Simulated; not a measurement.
Reactions of CH9BSiSn (`[CH3][SnH2][BH][SiH3]`).

Program: an electronic-structure code. Geometries: PBE0-D4/def2-TZVP. ΔE: electronic, gas phase. CCSD(T)/CBS is the MP2 limit (def2-TZVPP, def2-QZVPP) plus CCSD(T) − MP2 in def2-TZVPP, frozen cores. This one scheme is used for every species. Double bonds are as drawn, so ΔE can hold a change between cis and trans. Functionals use def2-TZVPP. B3LYP here is the variant with VWN-RPA as its local correlation; programs differ in this. Elements past krypton have def2 core potentials. For As, Se, Sn outer-core shells are correlated without core-valence functions, which leaves a few kJ/mol of doubt a bond. Scalar relativity is left out up to krypton. One conformer a species, not always the lowest.

| reaction | CCSD(T)/CBS(def2) (eV) |
| --- | --- |
| `[CH3][SnH2][BH][SiH3]` + `OCO` → `OCOB[SiH3]` + `[CH3][SnH3]` | -1.37 |
| `[CH3][SnH2][BH][SiH3]` + `C[Se]C#N` → `C[Se]B[SiH3]` + `[CH3][SnH2][C]#N` | ? |
| `[CH3][SnH2][BH][SiH3]` + `CBCC` → `[CH3][SnH2][CH3]` + `CCBB[SiH3]` | 0.16 |
| `[CH3][SnH2][BH][SiH3]` + `N=C=CF` → `N=C=C(F)[SiH3]` + `[BH2][SnH2][CH3]` | ? |
| `[CH3][SnH2][BH][SiH3]` + CH₃NH₂ → `CNB[SiH3]` + `[CH3][SnH3]` | ? |
| `[CH3][SnH2][BH][SiH3]` + `CO[AsH2]` → `CO[AsH][SiH3]` + `[BH2][SnH2][CH3]` | -0.22 |
| `[CH3][SnH2][BH][SiH3]` + H₂ → `[BH2][SnH2][CH3]` + SiH₄ | -0.26 |
| `[CH3][SnH2][BH][SiH3]` + `C/C=[CH]/[AlH2]` → `[AlH2]/[CH]=C/B[SiH3]` + `[CH3][SnH2][CH3]` | -0.34 |
| `[CH3][SnH2][BH][SiH3]` + `CB(N)O` → `CB(N)O[SiH3]` + `[BH2][SnH2][CH3]` | -0.99 |
| `[CH3][SnH2][BH][SiH3]` + `N[SiH3]` → `[SiH3]BN[SiH3]` + `[CH3][SnH3]` | -1.42 |

(1) Fill in the missing values. (Estimate.)

Largest T1 diagnostic: 0.015, for `N=C=C(F)[SiH3]`.

Answers

(1) Computed: `[CH3][SnH2][BH][SiH3]` + `C[Se]C#N` → `C[Se]B[SiH3]` + `[CH3][SnH2][C]#N`: -1.83 eV; `[CH3][SnH2][BH][SiH3]` + `N=C=CF` → `N=C=C(F)[SiH3]` + `[BH2][SnH2][CH3]`: -0.18 eV; `[CH3][SnH2][BH][SiH3]` + CH₃NH₂ → `CNB[SiH3]` + `[CH3][SnH3]`: -1.66 eV.

Wall times of runs on species here (2 to 15 atoms): PBE0-D4/def2-TZVPP single point (25 runs), 0.05 to 8 s each on 2 to 4 threads; MP2/def2-QZVPP single point (20 runs), 4.7 to 46 s each on 2 to 4 threads, plus one NVIDIA H100 GPU for one of the runs; PBE0-D4/def2-TZVP relaxation (25 runs), 0.15 s to 3.9 min each on 2 to 4 threads; PBE0-D4/def2-TZVP vibrational analysis (20 runs), 0.15 s to 13 min each on 2 to 4 threads. They ran on various AMD EPYC, Arm Neoverse and Intel Xeon processors (where recorded). Some hosts and some GPUs were shared, and the program was a development build.
